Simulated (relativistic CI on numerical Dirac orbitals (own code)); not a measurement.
# Md LXXIII: computed level list

Computed by Dirac-Coulomb-Breit CI, separate exchange-only KLI orbitals for each configuration, model QED (radiative potential, 1s self-energy scaled to tabulated hydrogen-like ionisation energies), unscaled Slater integrals (own radial code, finite nucleus).

Configurations in the expansion (outside the closed core [Ar]): 3d¹⁰4s, 3d¹⁰4p, 3d¹⁰4d, 3d¹⁰4f, 3d¹⁰5s, 3d¹⁰5p, 3d¹⁰5d, 3d¹⁰5f, 3d¹⁰5g, 3d⁹4s², 3d¹⁰6s, 3d¹⁰6p, 3d⁹4s4p, 3d¹⁰6d, 3d¹⁰6f, 3d¹⁰7s, 3d⁹4s4d, 3d⁹4s4f, 3d¹⁰8s, 3d⁹4s5s, 3d⁹4s5p, 3d⁹4s5d, 3d⁹4s5f. Double excitations out of closed p, d and f shells are left out; levels of such configurations are missing from the list, as are those of other unlisted configurations, and high levels can miss mixing partners.

The lowest level is 3d¹⁰4s ²S1/2, with 100 % of that term; Hund's rules for 3d¹⁰4s give ²S with J = 1/2, in agreement.

```csv
No.,Configuration,Term,J,E (eV),%,Landé g,Lifetime (s),jj configuration (%)
1,3d¹⁰4s,²S,1/2,0.00,100,1.985,,4s (100)
2,3d¹⁰4p,²P°,1/2,174.40,100,0.649,9.18e-12,4p1/2 (100)
3,3d¹⁰4p,²P°,3/2,714.08,100,1.322,1.25e-13,4p3/2 (100)
4,3d¹⁰4d,²D,3/2,958.75,100,0.788,9.75e-14,4d3/2 (100)
5,3d¹⁰4d,²D,5/2,1064.43,100,1.189,8.17e-13,4d5/2 (100)
6,3d¹⁰4f,²F°,5/2,1316.69,100,0.846,1.09e-12,4f5/2 (100)
7,3d¹⁰4f,²F°,7/2,1349.60,100,1.133,2.05e-12,4f7/2 (100)
8,3d¹⁰5s,²S,1/2,2399.14,100,1.992,1.57e-14,5s (100)
9,3d¹⁰5p,²P°,1/2,2484.80,100,0.656,1.69e-14,5p1/2 (100)
10,3d¹⁰5p,²P°,3/2,2742.42,100,1.327,4.31e-14,5p3/2 (100)
11,3d¹⁰5d,²D,3/2,2860.95,100,0.792,3.39e-14,5d3/2 (100)
12,3d¹⁰5d,²D,5/2,2913.09,100,1.194,2.42e-14,5d5/2 (100)
13,3d¹⁰5f,²F°,5/2,3026.49,100,0.850,1.33e-14,5f5/2 (100)
14,3d¹⁰5f,²F°,7/2,3044.71,100,1.137,1.32e-14,5f7/2 (100)
15,3d¹⁰5g,²G,7/2,3107.50,100,0.883,7.43e-15,5g7/2 (100)
16,3d¹⁰5g,²G,9/2,3115.81,100,1.105,7.56e-15,5g9/2 (100)
17,3d⁹4s²,²D,5/2,3262.09,100,1.177,1.97e-11,3d5/2^5 (100)
18,3d⁹4s4p,⁴D°,5/2,3412.81,29,1.247,6.01e-11,3d5/2^5 4s 4p1/2 (100)
19,3d⁹4s4p,²F°,7/2,3425.89,42,1.221,1.81e-11,3d5/2^5 4s 4p1/2 (100)
20,3d⁹4s4p,²F°,5/2,3427.18,37,1.130,1.06e-11,3d5/2^5 4s 4p1/2 (100)
21,3d⁹4s4p,²P°,3/2,3428.37,38,1.122,7.89e-12,3d5/2^5 4s 4p1/2 (100)
22,3d⁹4s²,²D,3/2,3554.22,100,0.775,1.67e-11,3d3/2^3 3d5/2^6 (100)
23,3d¹⁰6s,²S,1/2,3605.46,100,1.996,1.80e-14,6s (100)
24,3d¹⁰6p,²P°,1/2,3653.32,100,0.659,1.88e-14,6p1/2 (100)
25,3d⁹4s4p,⁴F°,3/2,3705.35,63,0.620,1.31e-13,3d3/2^3 3d5/2^6 4s 4p1/2 (100)
26,3d⁹4s4p,²F°,5/2,3718.31,40,0.995,9.68e-12,3d3/2^3 3d5/2^6 4s 4p1/2 (100)
27,3d⁹4s4p,²P°,3/2,3721.73,29,1.079,2.55e-14,3d3/2^3 3d5/2^6 4s 4p1/2 (100)
28,3d⁹4s4p,⁴D°,1/2,3722.94,52,0.411,2.14e-14,3d3/2^3 3d5/2^6 4s 4p1/2 (100)
29,3d¹⁰6p,²P°,3/2,3796.20,100,1.329,4.34e-14,6p3/2 (100)
30,3d¹⁰6d,²D,3/2,3862.42,100,0.795,3.34e-14,6d3/2 (100)
```

Energies count from the lowest computed level; ° marks odd parity; lifetimes are radiative, by E1, M1, E2, M2, E3 decay to levels of this space only. Filled j subshells are mostly left out of the jj labels.

The mean weight of the leading LS term, summed over parents, in these 30 levels is 84 %, and that of the leading jj configuration (from the same eigenvectors) 100 %, so jj coupling describes them better and the LS labels are nominal.

At this charge energies of transitions that change n are usually good to better than 1 %, and those within a shell (Δn = 0) to a few per cent.

LS names give the leading component of a level, which can be under half, so a name can repeat, a term be missing and a line seem to break the LS rules.

Timing: the calculation behind this took 1 s on one thread of Intel Xeon 6975P-C (Granite Rapids). The host was shared with other jobs.
